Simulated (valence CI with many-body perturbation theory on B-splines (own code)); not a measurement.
**E1 line list for Bk XVI**

Level of theory: configuration interaction combined with many-body perturbation theory (CI+MBPT): four valence electrons over a frozen Dirac-Fock core [Xe] 4f14 5d10, a basis of 7 s, 7 p, 7 d, 7 f, 4 g, 2 h functions for each j, with the one-electron correlation potential Σ1, the two-electron term Σ2, the three-electron term Σ3, Breit, model QED; selected CI, second order for the rest, scaled by the run's own slope (own B-spline code, finite nucleus).

No measured spectrum was set against this ion. As an estimate, terms of the open shell hold to a few per cent of their energy, and close levels can change places; configurations with another count of f electrons can be misplaced by thousands of cm⁻¹. Among the levels kept, up to 290 cm⁻¹ of a level comes from second order outside the variational space, and about a tenth of that is noise between levels of different J, which matters for small intervals.

Lines 1 to 50 of 547 in falling wavelength, among levels below 58.710 eV, chosen from the strongest by gf and those to the six lowest levels. Wavelengths and rates use the calculated energies, so an error of 2000 cm⁻¹ moves a line at 53.96 nm by 1.1 % and its rate by three times that or more. Electric multipoles are in the length gauge, E1 and E2 with the static RPA response of the core. Weak lines are less certain than strong ones. Lines between different terms over intervals too small for the method are left out, as are lines whose strength nearly cancels. Where a level lies close to another of its J and parity, the split of strength between their lines is uncertain. The highest levels of a list are the least certain.

Levels are named by their leading jj configuration (3d3/2^4 stands for four electrons in 3d with j = 3/2), which in mixed levels can hold well under half, so a name can repeat and another be missing. Letters in brackets count levels of one name in rising energy.

```tsv
λ vac (nm)	Upper	Lower	A (s⁻¹)	S (a.u.)
53.96	(5f5/2 5f7/2 6s 6p1/2) J=6 [b]	(5f5/2 5f7/2 6s^2) J=6	3.72e+07	3.75e-02
53.87	(5f5/2 6s 6p1/2 6p3/2) J=2 [a]	(5f5/2 6s^2 6p3/2) J=1	8.42e+07	3.25e-02
53.72	(5f5/2 6s 6p1/2 6p3/2) J=3 [a]	(5f5/2 6s^2 6p3/2) J=4	6.25e+07	3.35e-02
53.64	(5f5/2 6s 6p1/2 6p3/2) J=3 [a]	(5f5/2 6s^2 6p3/2) J=2	1.60e+08	8.55e-02
53.18	(5f5/2 6s 6p1/2 6p3/2) J=1 [a]	(5f5/2 6s^2 6p3/2) J=1	1.19e+08	2.65e-02
52.89	(5f5/2 5f7/2 6s 6p1/2) J=5 [a]	(5f7/2^2 6s^2) J=6	5.65e+07	4.54e-02
52.62	(5f5/2^2 6s 6p1/2) J=5	(5f5/2 5f7/2 6s^2) J=5	8.37e+07	6.62e-02
52.60	(5f5/2^2 6s 6p1/2) J=3 [b]	(5f5/2 5f7/2 6s^2) J=2	8.78e+07	4.41e-02
52.40	(5f5/2 5f7/2 6s 6p1/2) J=3 [a]	(5f5/2 5f7/2 6s^2) J=4	7.93e+07	3.94e-02
52.22	(5f5/2^2 6s 6p1/2) J=4	(5f5/2^2 6s^2) J=4	3.44e+08	2.17e-01
52.12	(5f7/2 6s 6p1/2 6p3/2) J=5 [a]	(5f7/2 6s^2 6p3/2) J=5	1.01e+08	7.76e-02
51.76	(5f5/2 6s 6p1/2 6p3/2) J=1 [a]	(5f5/2 6s^2 6p3/2) J=2	2.67e+08	5.49e-02
51.55	(5f5/2 5f7/2 6s 6p1/2) J=5 [a]	(5f5/2 5f7/2 6s^2) J=4	2.13e+08	1.58e-01
51.51	(5f5/2 5f7/2 6s 6p1/2) J=2 [a]	(5f5/2 5f7/2 6s^2) J=2	7.42e+07	2.50e-02
51.35	(5f5/2 5f7/2 6s 6p1/2) J=4 [a]	(5f5/2 5f7/2 6s^2) J=3	9.04e+07	5.43e-02
51.33	(5f5/2^2 6s 6p1/2) J=2 [a]	(5f5/2^2 6s^2) J=2	1.03e+08	3.43e-02
51.18	(6s 6p1/2^2 6p3/2) J=2	(5f5/2 6s^2 6p3/2) J=3	7.85e+07	2.60e-02
51.18	(5f5/2 5f7/2 6s 6p1/2) J=3 [d]	(5f7/2^2 6s^2) J=2	1.38e+08	6.41e-02
51.12	(5f5/2 5f7/2 6s 6p1/2) J=5 [c]	(5f7/2^2 6s^2) J=4	4.58e+07	3.32e-02
50.61	(5f5/2 5f7/2 6s 6p1/2) J=4 [b]	(5f5/2 5f7/2 6s^2) J=3	1.88e+08	1.08e-01
50.55	(5f5/2^2 6s 6p1/2) J=2 [b]	(5f5/2 5f7/2 6s^2) J=3	1.56e+08	4.98e-02
50.45	(5f5/2 6s 6p1/2 6p3/2) J=5	(5f7/2 6s^2 6p3/2) J=5	3.81e+08	2.66e-01
50.28	(5f5/2^2 5f7/2 6s) J=1 [b]	(5f7/2^2 6s^2) J=0	2.82e+08	5.30e-02
50.26	(5f5/2 5f7/2 6s 6p1/2) J=3 [b]	(5f7/2^2 6s^2) J=4	7.33e+07	3.21e-02
50.12	(5f5/2 5f7/2 6s 6p1/2) J=4 [e]	(5f7/2^2 6s^2) J=4	6.53e+07	3.65e-02
49.94	(5f5/2 6s 6p1/2 6p3/2) J=2 [a]	(5f5/2 6s^2 6p3/2) J=3	1.53e+08	4.69e-02
49.93	(5f5/2 5f7/2 6s 6p1/2) J=1 [a]	(5f5/2 5f7/2 6s^2) J=2	1.41e+08	2.59e-02
49.84	(5f5/2 5f7/2 6s 6p1/2) J=1 [a]	(5f5/2^2 6s^2) J=0	1.31e+08	2.40e-02
49.76	(5f5/2 5f7/2 6s 6p1/2) J=4 [a]	(5f5/2 5f7/2 6s^2) J=5	3.33e+08	1.82e-01
49.57	(5f5/2 5f7/2 6s 6p1/2) J=5 [a]	(5f5/2 5f7/2 6s^2) J=5	1.25e+08	8.29e-02
49.54	(5f7/2^2 6s 6p1/2) J=2 [b]	(5f7/2^2 6s^2) J=2	2.04e+08	6.13e-02
49.44	(5f5/2^2 6s 6p1/2) J=3 [b]	(5f5/2 5f7/2 6s^2) J=4	8.35e+07	3.49e-02
49.42	(5f5/2 6s 6p1/2 6p3/2) J=4 [a]	(5f5/2 6s^2 6p3/2) J=3	3.60e+08	1.93e-01
49.41	(5f5/2^2 6s 6p1/2) J=1 [b]	(5f5/2 5f7/2 6s^2) J=1	5.72e+08	1.02e-01
49.40	(5f5/2 6s 6p1/2^2) J=3	(5f7/2 6s^2 6p1/2) J=4	1.10e+08	4.56e-02
49.39	(5f5/2 6s 6p1/2 6p3/2) J=2 [c]	(5f7/2 6s^2 6p3/2) J=2	1.54e+08	4.56e-02
49.20	(5f5/2 5f7/2 6s 6p1/2) J=2 [c]	(5f5/2 5f7/2 6s^2) J=1	6.06e+08	1.78e-01
49.19	(5f5/2 5f7/2 6s 6p1/2) J=6 [b]	(5f7/2^2 6s^2) J=6	4.20e+08	3.21e-01
49.10	(5f5/2 6s 6p1/2^2) J=3	(5f7/2 6s^2 6p1/2) J=3	9.67e+07	3.95e-02
49.08	(5f7/2 6s 6p1/2 6p3/2) J=4 [a]	(5f7/2 6s^2 6p3/2) J=3	2.21e+08	1.16e-01
49.08	(5f5/2^2 6s 6p1/2) J=3 [b]	(5f5/2 5f7/2 6s^2) J=3	3.86e+08	1.58e-01
48.89	(5f5/2 5f7/2 6s 6p1/2) J=3 [a]	(5f5/2^2 6s^2) J=2	4.59e+08	1.85e-01
48.79	(5f7/2^2 6s 6p1/2) J=4 [a]	(5f7/2^2 6s^2) J=4	2.54e+08	1.31e-01
48.66	(5f5/2^2 6s 6p1/2) J=5	(5f5/2^2 6s^2) J=4	1.14e+09	7.10e-01
48.64	(5f5/2 5f7/2 6s 6p1/2) J=3 [c]	(5f7/2^2 6s^2) J=4	6.91e+07	2.75e-02
48.64	(5f5/2^2 5f7/2 6s) J=5 [a]	(5f7/2^2 6s^2) J=4	6.62e+07	4.13e-02
48.57	(5f7/2^3 6s) J=4 [b]	(5f5/2 6s^2 6p3/2) J=3	7.47e+07	3.80e-02
48.54	(5f5/2 6s 6p1/2 6p3/2) J=1 [b]	(5f5/2 6s^2 6p3/2) J=1	3.39e+08	5.74e-02
48.51	(5f5/2 5f7/2 6s 6p1/2) J=5 [d]	(5f5/2 5f7/2 6s^2) J=6	1.55e+08	9.61e-02
48.47	(5f7/2 6s 6p1/2 6p3/2) J=5 [a]	(5f5/2 6s^2 6p3/2) J=4	4.99e+08	3.08e-01
```

The calculation behind this needed 5.9 min of wall time on one thread of Intel Xeon at 2.3 GHz. The host was shared, so the time is rough.
